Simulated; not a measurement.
Series: H-ended zinc-blende III-V and SiC nanodots of 26 non-hydrogen atoms. All species are isolated molecules in the gas phase. Each species was relaxed from one start; no search for lower structures was made at this level. The def2 sets use core potentials only from Rb on, so all four candidates are treated with all electrons.

These are PBE-D3(BJ)/def2-SVP values and carry that method's errors. All candidates: neutral, multiplicity 1.

| Quantity | Result |
|---|---|
| HOMO | -5.42 eV |
| vertical ionisation energy (Delta-SCF) | 7.41 eV |
| LUMO | -1.10 eV |

Identify which member has these values.
A. Ga13N13H30 nanodot
B. Al13As13H30 nanodot
C. B13P13H30 nanodot
D. B13N13H30 nanodot

D, B13N13H30 nanodot. The others give Ga13N13H30 nanodot: -5.85 eV, 7.48 eV, -1.43 eV; B13P13H30 nanodot: -5.87 eV, 7.49 eV, -1.62 eV; Al13As13H30 nanodot: -6.13 eV, 7.49 eV, -2.41 eV
